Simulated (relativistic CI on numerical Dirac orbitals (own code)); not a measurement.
**What each ingredient does to the levels of Ts¹⁶⁺**

Base calculation: Dirac-Coulomb-Breit CI, KLI orbitals optimised for each configuration, a model potential for QED, unscaled Slater integrals.

Configuration list (outside the closed core [Xe] 4f14 5d10): 5f14 6s2 6p6 6d, 5f14 6s2 6p6 7s, 5f14 6s2 6p6 6f, 5f14 6s2 6p5 6d2, 5f14 6s2 6p6 7p, 5f14 6s2 6p6 5g, 5f14 6s2 6p6 6g, 5f14 6s2 6p5 6d 6f, 5f14 6s2 6p6 7d, 5f14 6s 6p6 6d2, 5f13 6s2 6p6 6d 5g, 5f14 6s2 6p6 8s, 5f14 6s2 6p5 6d 7s, 5f13 6s2 6p6 6d2. Double excitations out of closed p, d and f shells are left out; levels of such configurations are missing from the list, as are those of other unlisted configurations, and high levels can miss mixing partners.

Variants: (1) P86 correlation estimate; (2) Breit term removed; (3) one mean potential for all configurations. Shifts of the energy above 5f14 6s2 6p6 6d 2D_3/2, in cm⁻¹, for the lowest level and the first level of each name with at least 55 % of one term (blank where a level changes its place among those of its configuration and J or its character, or is not in the variant):

| Level | Base | Δ(1) | Δ(2) | Δ(3) |
| --- | --- | --- | --- | --- |
| 5f14 6s2 6p6 6d 2D_3/2 | 0 | 0 | 0 | 0 |
| 5f14 6s2 6p6 6d 2D_5/2 | 72064 | +2 | +1155 | -106 |
| 5f14 6s2 6p6 7s 2S_1/2 | 325670 | +5301 | -229 | -597 |
| 5f14 6s2 6p6 7p 2P°_1/2 | 483784 | +6751 | -1600 | -676 |
| 5f14 6s2 6p5 6d2 4D°_1/2 | 508759 | +2620 | +700 | -739 |
| 5f14 6s2 6p5 6d2 4G°_9/2 | 583049 | +2422 | +1849 | -662 |
| 5f14 6s2 6p5 6d2 2H°_11/2 | 597161 | +2422 | +1926 | -690 |
| 5f14 6s2 6p5 6d2 2G°_9/2 | 623301 | +2422 | +1889 | -758 |
| 5f14 6s2 6p6 5g 2G_7/2 | 656192 | -2762 | +3961 | +2293 |
| 5f14 6s2 6p5 6d2 4G°_11/2 | 656789 | +2422 | +2966 | -576 |
| 5f14 6s2 6p6 5g 2G_9/2 | 660665 | -2769 | +4441 | +2081 |
| 5f14 6s2 6p5 6d2 2P°_1/2 | 673082 | +2586 | +1956 | -667 |
| 5f14 6s2 6p6 7p 2P°_3/2 | 709757 | +6271 | +836 | -273 |
| 5f14 6s2 6p5 6d 7s 4P°_1/2 | 824356 | +7167 | +408 | -671 |

At this charge energies of transitions that change n are usually good to better than 1 %, and those within a shell (Δn = 0) to a few per cent.

Ionisation energy from the two ground configurations alone: base 287.396 eV; P86 correlation estimate 288.812 eV; Breit term removed 287.625 eV.

LS names give the leading component of a level, which can be under half, so a name can repeat, a term be missing and a line seem to break the LS rules.

Run times: 4 timed runs behind this took 1 to 2.9 s of wall time each, on one thread of Arm Neoverse N1. The hosts were shared with other jobs, which can slow a run.
